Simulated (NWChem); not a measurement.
Isomers of C4H4N2, each optimised at B3LYP/6-31G* with NWChem, gas phase unless a solvent is named. Flexible species stand in one conformer each, which need not be the lowest. Pople sets run with spherical d functions. Relative energies count from the lowest isomer at each level and are electronic, without zero-point energy, on those geometries.

A: C=C1N=CC=N1
B: C1(=C)C=NC=N1
C: C=C=C(N)C#N
D: C(CCC#N)#N

Q: Which isomer is lowest, and do the levels agree? Levels: B3LYP/6-31G*; PBE/def2-TZVP; B3LYP/def2-TZVP; LDA (Slater exchange, VWN5)/def2-TZVP; PW6B95/def2-TZVP; Hartree-Fock/def2-TZVP.

A: They disagree: B3LYP/6-31G* puts D lowest; PBE/def2-TZVP puts D lowest; B3LYP/def2-TZVP puts D lowest; LDA (Slater exchange, VWN5)/def2-TZVP puts A lowest; PW6B95/def2-TZVP puts D lowest; Hartree-Fock/def2-TZVP puts D lowest.
```json
[
 {"quantity": "relative energy, B3LYP/6-31G* (kcal/mol)", "A": "9.9", "B": "11.1", "C": "35.6", "D": "0.0"},
 {"quantity": "relative energy, PBE/def2-TZVP (kcal/mol)", "A": "6.0", "B": "7.3", "C": "28.1", "D": "0.0"},
 {"quantity": "relative energy, B3LYP/def2-TZVP (kcal/mol)", "A": "12.8", "B": "13.7", "C": "31.4", "D": "0.0"},
 {"quantity": "relative energy, LDA (Slater exchange, VWN5)/def2-TZVP (kcal/mol)", "A": "0.0", "B": "1.6", "C": "28.8", "D": "5.7"},
 {"quantity": "relative energy, PW6B95/def2-TZVP (kcal/mol)", "A": "10.1", "B": "10.9", "C": "32.2", "D": "0.0"},
 {"quantity": "relative energy, Hartree-Fock/def2-TZVP (kcal/mol)", "A": "24.1", "B": "22.6", "C": "42.5", "D": "0.0"}
]
```
